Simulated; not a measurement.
Problem. Neutral actinium, configuration [Rn] 5f0.5 6d0.5 7s1 7p1 (fractional occupations, a model configuration). Calculated with a radial shooting solver on a logarithmic mesh with Libxc functionals: Dirac Kohn-Sham, LDA (Slater exchange, Perdew-Wang correlation), spin-unpolarised, spherical densities, point nucleus; open shells are shared between the two j in proportion to 2j + 1. Some entries of the table are withheld. Estimate them.

orbital,occ.,eigenvalue (eV),<r> (bohr)
1s1/2,2,-106810.8,0.01432
2s1/2,2,-19697.79,0.05944
2p1/2,2,-18974.73,0.04834
2p3/2,4,-15726.66,0.05816
3s1/2,2,(1),0.1547
3p1/2,2,-4581.851,0.1456
3p3/2,4,-3840.275,0.1633
3d3/2,4,-3313.687,0.1411
3d5/2,6,-3160.659,0.1464
4s1/2,2,-1218.540,0.3377
4p1/2,2,-1072.410,0.3366
4p3/2,4,-882.1843,0.3727
4d3/2,4,(2),0.3712
4d5/2,6,(3),0.3822
4f5/2,6,-304.2261,0.3762
4f7/2,8,-295.3466,0.3817
5s1/2,2,-261.3291,0.7144
5p1/2,2,(4),0.7475
5p3/2,4,(5),0.8286
5d3/2,4,-83.2170,0.9464
5d5/2,6,-77.0300,0.9765
6s1/2,2,-40.8613,1.607
6p1/2,2,-25.6893,1.817
6p3/2,4,-19.0174,2.062
7s1/2,1,-4.7099,4.283
6d3/2,0.2,-3.2815,3.403
6d5/2,0.3,-2.8968,3.593
7p1/2,0.333333,-2.2244,5.552
7p3/2,0.666667,-1.6772,6.334
5f5/2,0.214286,-0.6132,2.253
5f7/2,0.285714,-0.2372,2.552

Solution. 
(1) 3s1/2 eigenvalue (eV): -4910.086
(2) 4d3/2 eigenvalue (eV): -647.4411
(3) 4d5/2 eigenvalue (eV): -612.1886
(4) 5p1/2 eigenvalue (eV): -206.2405
(5) 5p3/2 eigenvalue (eV): -163.2987

The calculation behind this took 0.26 s of wall time on one thread (processor not recorded).
